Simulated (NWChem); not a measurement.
```csv
,SMILES,formula,geometry optimised at
A,PP,P2H4,PBE0-D3(BJ)/def2-TZVP
B,C1CC[SiH2]1,C3H8Si,PBE0/def2-SVP
C,C#C[Si@H](O)C,C3H6OSi,B3LYP/6-31G* (spherical d)
D,[SiH3]C1=CCO1,C3H6OSi,B3LYP/6-31G* (spherical d)
```

Q: Rank by solvation free energy in water, lowest first, as NWChem gives it at B3LYP/6-31G* with SMD on gas-phase geometries. Flexible species stand in one conformer each, which need not be the lowest.

A: C (-4.0 kcal/mol), D (-0.9 kcal/mol), A (-0.2 kcal/mol), B (2.0 kcal/mol)
